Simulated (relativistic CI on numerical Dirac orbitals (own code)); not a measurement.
## Lv III: sensitivity of the levels to the model

Base calculation: Dirac-Coulomb-Breit CI, KLI orbitals optimised for each configuration, model QED, valence Slater integrals scaled by 0.85, P86 correlation energy added to each configuration.

CI space (outside the closed core [Rn] 5f14 6d10): 7s2 7p2, 7s2 7p 7d, 7s2 7p 8s, 7s 7p3, 7s2 7p 7f, 7s2 7d2, 7s2 7p 8p, 7s2 6f2, 7s2 7p 9s, 7s2 7p 6f, 7p4, 7s2 7p 8d, 7s2 7p 9p, 7s 7p2 7d, 7s2 7f2, 7s2 7p 10s, 7s2 7p 9d, 7s2 7p 10p, 7s2 5g2, 7s2 7p 8f, 7s2 7p 5g, 7s2 8s2, 7s2 6f 7d, 7s 7p2 7f, 7s2 7d 8s, 7s2 5g 6f, 7s2 7d 7f, 7s 7p2 8s, 7s2 8s 8p, 7s2 5g 7d, 7s 7p 8s2. Levels of other configurations are missing.

The lowest level and the first level of each name with at least 55 % of one term (blank where a level has no safe partner in the second run):

| Level | Base (cm⁻¹) | Shift (cm⁻¹) |
| --- | --- | --- |
| 7s2 7p2 3P_0 | 0.0 | 0.0 |
| 7s2 7p2 3P_1 | 62223.4 | -1.4 |
| 7s2 7p2 1D_2 | 66061.5 | +4.4 |
| 7s2 7p 8s 3P°_0 | 124526.9 | +1160.0 |
| 7s2 7p 8s 3P°_1 | 124952.9 | +1156.1 |
| 7s2 7p2 3P_2 | 134431.6 | +14.3 |
| 7s2 7p 7d 3F°_2 | 140945.8 | +771.5 |
| 7s2 7p2 1S_0 | 144337.7 | +87.7 |
| 7s2 7p 8p 3D_1 | 145716.7 | +2340.1 |
| 7s2 7p 8p 3P_0 | 149573.4 | +2265.0 |
| 7s2 7p 6f 3G_3 | 170667.2 | +742.8 |
| 7s2 7p 9s 3P°_0 | 178649.6 | +2657.3 |
| 7s2 7p 9s 3P°_1 | 178995.8 | +2611.1 |
| 7s2 7p 8d 3F°_2 | 185837.5 | +2704.6 |

Correlation outside the listed configurations is missing or only estimated: errors of thousands of cm⁻¹ between configurations and terms are usual at this charge. Rates and lifetimes follow the computed energies and can be off by large factors. The fine structure of a lone outer electron comes out too small, for d and f at times inverted, and misplaced configurations move strength between like terms.

(1) One thing was changed in a second run, which moved the levels as shown. Which?
A. Breit term removed
B. QED terms removed
C. Slater integrals left unscaled
D. configuration mixing switched off
E. self-excluded LDA correlation estimate

## Answers

(1) E. Self-excluded LDA correlation estimate. A correlation estimate moves all levels of a configuration together before mixing; mixed levels move by a weighted share.

LS names give the leading component of a level, which can be under half, so a name can repeat, a term be missing and a line seem to break the LS rules.

Time and hardware: of two timed runs behind this, the shorter needed 5.6 s of wall time and the longer 7.3 s, on one thread of Arm Neoverse V2 (where recorded). Some hosts were shared with other jobs, which can slow a run.
